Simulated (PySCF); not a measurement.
Working with the constants of FrN

UHF-CCSD(T) constants of FrN, ³Π (triplet), unpaired electrons σ ↑, π ↑ (basis Fr cc-pVTZ-X2C, N cc-pVTZ-DK; spin-free X2C with a Gaussian nucleus; PySCF 2.14; masses 223.0197 and 14.0031 u):

```
ωe           : 334.9 cm⁻¹
ωexe         : 1.5 cm⁻¹
Be           : 0.19369 cm⁻¹
αe           : 0.00122 cm⁻¹
De to Fr + N : 0.71 eV
```

**Question.** What force constant and bond length do these constants imply?

**Answer.** Reduced mass μred = 13.176 u; k = 5.8918×10⁻⁷·μred·ωe² (u, cm⁻¹, mdyn/Å) = 0.871 mdyn/Å; Re = √(16.8576/(μred·Be)) (u, cm⁻¹, Å) = 2.570 Å.

**Question.** Estimate the centrifugal constant D from the Kratzer relation and find the Dunham coefficient a1.

**Answer.** D = 4Be³/ωe² = 2.59e-07 cm⁻¹; a1 = −1 − αeωe/(6Be²) = -2.82.

Correlated steps freeze 35 core orbitals. These are scalar-relativistic numbers at best; spin–orbit coupling would shift them, the dissociation energy most. The state is the lowest determinant that a PBE0 search found; another state may lie lower at other levels.
